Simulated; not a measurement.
`C[SiH](O)O[SiH3]` + `[BH2][AlH2]` → `[BH2][AlH][SiH3]` + `C[SiH](O)O`  (formal exchange of groups at the Si–O bond)

Isolated molecules relaxed with PBE0-D4/def2-TZVP; ΔE leaves out vibrations. CCSD(T)/CBS adds triple-zeta CCSD(T) − MP2 to the extrapolated MP2 energy (def2 sets, frozen cores). This one scheme is used for every species. Functionals use def2-TZVPP. B3LYP here is the variant with VWN-RPA as its local correlation; programs differ in this. One conformer a species, not always the lowest.

```csv
level,ΔE (kJ/mol)
B3LYP-D4,94.5
r2SCAN,83.1
r2SCANh,84.8
HF/def2-QZVPP,123.2
```

What does CCSD(T)/CBS give? (Estimate.)

The program gave: +92.6 kJ/mol. The listed levels differ from it by 1.9, -9.5, -7.8, 30.6 kJ/mol.

What do rigid-rotor, harmonic-oscillator terms from PBE0-D4/def2-TZVP frequencies (298.15 K, 1 bar) make of the CCSD(T)/CBS value? (An estimate is asked.)

The program gave: ΔZPE = +6.1 kJ/mol, ΔH = +99.1 kJ/mol, ΔS = 11 J/(mol·K), ΔG = +95.9 kJ/mol. Modes under 50 cm⁻¹ make the entropy rough.

Largest T1 diagnostic among the species: 0.013.

Leaving LDA and LC-ωPBE aside and taking each functional with its dispersion term where it has one, the values, not all of them listed here, spread over 42.7 kJ/mol, from PBE-D4 to BHLYP-D4. From BLYP to BHLYP (50 % exact exchange), in def2-TZVPP and without D4, ΔE moves by +20.5 kJ/mol.

CCSD(T)/CBS has its own doubt, a few kJ/mol and more with outer-core shells, so smaller differences from it don't rank the levels.

Wall-clock times of runs on species here (6 to 13 atoms): PBE-D4/def2-TZVPP single point (4 runs), 0.7 to 3.1 s each on 2 to 4 threads; CCSD(T)/def2-QZVPP single point, 3.7 min on 2 threads. They ran on various AMD EPYC, Arm Neoverse and Intel Xeon processors (where recorded). Some hosts were shared with other jobs. The program was a development build.
